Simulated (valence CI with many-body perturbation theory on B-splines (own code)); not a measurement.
## Pa LXXIX: magnetic and hyperfine properties of the levels

Calculated by configuration interaction combined with many-body perturbation theory (CI+MBPT): three valence electrons over a frozen Dirac-Fock core [Ne], a basis of 11 s, 11 p, 10 d, 8 f, 5 g, 2 h functions for each j, with the one-electron correlation potential Σ1, the two-electron term Σ2, the three-electron term Σ3, Breit, model QED; selected CI, second order for the rest, scaled by the run's own slope (own B-spline code, finite nucleus).

The last digits are not significant, and no measured levels were compared; by estimate large intervals hold to a few tenths of a per cent, small ones and those within an open d or f shell to about a per cent.

A/g_I is the dipole constant over the nuclear g factor μ/I (μ in nuclear magnetons, uniformly magnetised nucleus), B/Q the quadrupole constant per barn. Both hold the static response of the core; the bare values leave it out. Large factors of s and p1/2 electrons are usually good to 5 to 10 %; those of open d and f shells near neutrality can be off by tens of per cent, and small factors of p3/2, d and f electrons come from cancelling terms and can be off by a factor of two or in sign, in half-filled shells by more. B is blank for J = 1/2, where it vanishes, and for nearly pure S terms. Energies count from the lowest level.

Levels are named by their leading jj configuration (3d3/2^4 stands for four electrons in 3d with j = 3/2), which in mixed levels can hold well under half, so a name can repeat and another be missing. Letters in brackets count levels of one name in rising energy.

```
                        Level  E (eV)      g  A/g_I (MHz)  A/g_I bare  B/Q (MHz/b)  B/Q bare
           (3s^2 3p1/2) J=1/2     0.0  0.635      6040000     5950000                       
           (3s 3p1/2^2) J=1/2   238.3  2.031     1.70e+07    1.67e+07                       
           (3s^2 3p3/2) J=3/2   998.5  1.312       461000      458000       963000    953000
   (3s 3p1/2 3p3/2) J=3/2 [a]  1194.9  1.597      3440000     3390000       788000    780000
       (3s 3p1/2 3p3/2) J=5/2  1219.5  1.316      4860000     4780000       863000    854000
   (3s 3p1/2 3p3/2) J=3/2 [b]  1242.1  0.966       638000      636000       366000    364000
       (3s 3p1/2 3p3/2) J=1/2  1259.1  1.288     -6900000    -6770000                       
           (3s^2 3d3/2) J=3/2  1308.2  0.835        17000       27700       264000    265000
   (3s 3p1/2 3d3/2) J=3/2 [a]  1465.3  0.686      -977000     -950000       299000    300000
        (3p1/2^2 3p3/2) J=3/2  1486.7  1.082       871000      864000       635000    629000
       (3s 3p1/2 3d3/2) J=5/2  1493.0  1.000      4740000     4670000       121000    126000
           (3s^2 3d5/2) J=5/2  1504.6  1.182       135000      140000       194000    196000
       (3s 3p1/2 3d3/2) J=1/2  1529.4  0.411     -7280000    -7130000                       
   (3s 3p1/2 3d3/2) J=3/2 [b]  1544.1  1.258      3880000     3820000       255000    254000
   (3s 3p1/2 3d5/2) J=5/2 [a]  1705.8  1.342      1560000     1540000       182000    185000
       (3s 3p1/2 3d5/2) J=7/2  1726.3  1.221      3360000     3310000       103000    107000
   (3s 3p1/2 3d5/2) J=5/2 [b]  1739.3  1.027       -53100      -42600       179000    181000
       (3s 3p1/2 3d5/2) J=3/2  1743.6  1.112     -4330000    -4240000       105000    107000
        (3p1/2^2 3d3/2) J=3/2  1755.2  0.772       252000      254000       172000    176000
        (3p1/2^2 3d5/2) J=5/2  1989.8  1.182        83000       94000       158000    161000
           (3s 3p3/2^2) J=5/2  2207.6  1.434      3780000     3720000       108000    107000
           (3s 3p3/2^2) J=1/2  2257.1  1.942     1.71e+07    1.68e+07                       
           (3s 3p3/2^2) J=3/2  2266.4  1.182     -2870000    -2810000       -87000    -86100
        (3p1/2 3p3/2^2) J=5/2  2460.0  1.186      2550000     2510000        58100     57700
        (3p1/2 3p3/2^2) J=3/2  2471.2  1.422       360000      367000       -33400    -33500
   (3s 3p3/2 3d3/2) J=1/2 [a]  2490.1  1.680     1.18e+07    1.16e+07                       
   (3s 3p3/2 3d3/2) J=3/2 [a]  2492.8  1.246       882000      876000        37500     34300
   (3s 3p3/2 3d3/2) J=1/2 [b]  2497.7  1.111      1430000     1420000                       
       (3s 3p3/2 3d3/2) J=7/2  2501.4  1.196      2720000     2680000      1100000   1100000
   (3s 3p3/2 3d3/2) J=5/2 [a]  2503.9  1.155       927000      921000       506000    501000
   (3s 3p3/2 3d3/2) J=3/2 [b]  2541.5  0.996       945000      937000      -478000   -472000
   (3s 3p3/2 3d3/2) J=5/2 [b]  2555.4  0.982      -328000     -313000       461000    461000
   (3s 3p3/2 3d3/2) J=1/2 [c]  2565.5  0.614      4410000     4340000                       
       (3s 3p3/2 3d5/2) J=9/2  2677.7  1.312      2100000     2070000      1160000   1160000
   (3s 3p3/2 3d5/2) J=5/2 [a]  2706.3  1.336      3200000     3150000      -520000   -514000
   (3s 3p3/2 3d5/2) J=7/2 [a]  2716.1  1.261      1410000     1390000       505000    503000
(3p1/2 3p3/2 3d3/2) J=5/2 [a]  2716.6  0.944      1600000     1580000       -68200    -65900
   (3s 3p3/2 3d5/2) J=3/2 [a]  2722.2  1.128     -1650000    -1610000      -554000   -548000
(3p1/2 3p3/2 3d3/2) J=3/2 [a]  2728.1  0.878       931000      922000      -530000   -524000
(3p1/2 3p3/2 3d3/2) J=1/2 [a]  2732.1  0.168      3030000     2970000
```

Task: Take the isotope of mass number 231, with I = 3/2, μ = 1.99 μN and Q = -1.72 b. What is the hyperfine structure of (3s 3p1/2 3p3/2) J=3/2 [b]?

Result: From the table A = 846000 MHz, B = -630000 MHz. Shifts from the centre of gravity in MHz: F = 0: -3960000, F = 1: -2480000, F = 2: -162000, F = 3: 1750000.

Timing: the run behind this took 64 s on one thread of Arm Neoverse V1. The host was shared with other jobs.
